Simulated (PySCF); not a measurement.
Compound: C4H6F2O.
Cartesian coordinates in Å at the PBE0-D3(BJ)/def2-SVP level; atoms count from 1:
```
atom  x, y, z in Å
C1    -2.117   -0.039    0.037
O2    -0.967   -0.621   -0.554
C3    -0.099    0.239   -1.084
F4    -0.594    0.996   -2.063
C5     1.183    0.327   -0.717
C6     1.837   -0.442    0.367
F7     1.988    1.154   -1.397
H8    -2.725   -0.864    0.427
H9    -1.833    0.632    0.866
H10   -2.702    0.526   -0.704
H11    2.306    0.240    1.095
H12    1.104   -1.072    0.886
H13    2.632   -1.088   -0.038
```

Linear response at CAM-B3LYP/def2-SVPD (PySCF, frozen core in the response, non-relativistic). Geometry: PBE0-D3(BJ)/def2-SVP, one conformer, isolated molecule.

Static isotropic polarisability: 57.28 au (8.49 Å³), principal values 44.2, 53.3, 74.3 au.

**Question.** What is the polarisability at 1064 nm and at the sodium D line?

**Answer.** 57.74 au at 1064 nm (+0.8 %), 58.84 au at 589.3 nm (+2.7 %). The rise at 589.3 nm is 3.38 times that at 1064 nm; a pure ω² law gives 3.26. The lowest singlet lies at 201 nm, shorter than both wavelengths.

**Question.** What is the isotropic C6 coefficient between two such molecules, C6 = (3/π)∫α(iω)² dω?

**Answer.** 1493 au (Eh·bohr⁶) by a ten-point quadrature over imaginary frequencies, which is 892 eV·Å⁶ or 86.1 J·nm⁶/mol.

**Question.** Which effective excitation energy ω̄ makes London's formula C6 = (3/4)α²ω̄ exact here?

**Answer.** ω̄ = 4·C6/(3α²) = 0.607 Eh = 16.5 eV. A one-pole form α(ω) = α/(1 − ω²/ω̄²) fitted to the 1064 nm value gives 13.0 eV.

**Question.** How many electrons N does the Slater–Kirkwood formula C6 = (3/4)·√N·α^(3/2) need to give this C6?

**Answer.** N = (4·C6/3)²/α³ = 21.1; the species has 56 electrons in all.

**Question.** What three-body coefficient follows from the one-pole estimate C9 = (3/4)·α·C6?

**Answer.** 64100 au. This is an estimate from the two numbers above, not a computed integral.

**Question.** What n − 1 at the D line would an ideal gas of it have at 273.15 K and 1 atm (2.6868 × 10¹⁹ cm⁻³), by n − 1 = 2π·N·α′?

**Answer.** 14.72 × 10⁻⁴, a formal value whether or not that pressure can be reached.

Cost: the TDDFT CAM-B3LYP/def2-SVPD run behind this (13 atoms in its input) took 89 s on one thread of Intel Xeon at 2.5 GHz, with a peak memory of 0.92 GiB. The host was shared, so the time is rough.
